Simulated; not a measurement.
Start from `C[SiH2]S[SiH2]F` and change one atom or group to get `O[SiH2]S[SiH2]F`.

PBE0-D4/def2-TZVP geometries, multiplicity 1. Each molecule was computed in one conformer, which needn't be the lowest.

```csv
property,`C[SiH2]S[SiH2]F`
size of the dipole moment (ωB97M-V/def2-TZVPP) / D,0.97
HOMO–LUMO gap (B3LYP/def2-TZVPP) / eV,7.32
zero-point energy (PBE0-D4/def2-TZVP) / kJ/mol,201.6
HOMO energy (B3LYP/def2-TZVPP) / eV,-7.49
HOMO energy (PBE/def2-TZVPP) / eV,-6.55
HOMO–LUMO gap (ωB97M-V/def2-TZVPP) / eV,11.70
```

(1) Give the same properties after the change, and the shifts. (Best estimate.)

Answers

(1) Computed: 
```tsv
property	`O[SiH2]S[SiH2]F`	shift
size of the dipole moment (ωB97M-V/def2-TZVPP) / D	2.02	1.05
HOMO–LUMO gap (B3LYP/def2-TZVPP) / eV	7.37	0.05
zero-point energy (PBE0-D4/def2-TZVP) / kJ/mol	143.0	-58.6
HOMO energy (B3LYP/def2-TZVPP) / eV	-7.81	-0.32
HOMO energy (PBE/def2-TZVPP) / eV	-6.86	-0.31
HOMO–LUMO gap (ωB97M-V/def2-TZVPP) / eV	11.75	0.05
```

With PBE0 the HOMO falls by 0.33 eV and the LUMO falls by 0.25 eV, so the gap widens by about 0.08 eV. PBE moves the HOMO by -0.31 eV and ωB97M-V by -0.36 eV. The zero-point energy changes by -58.6 kJ/mol with -6 modes. Dipoles are sizes alone; their direction can turn.

B3LYP here is the variant with VWN-RPA as its local correlation; programs differ in this.

Wall times of runs on species here (10 to 12 atoms): PBE0-D4/def2-TZVPP single point (2 runs), 3.5 to 4.2 s each; B97M-V/def2-TZVPP single point (2 runs), 7.5 to 9.5 s each; PBE0-D4/def2-TZVP relaxation (2 runs), 41 to 46 s each; PBE0-D4/def2-TZVP vibrational analysis (2 runs), 2.3 to 2.8 min each. They ran on 4 threads of Arm Neoverse V1 (where recorded). Some hosts were shared, and the program was a development build.
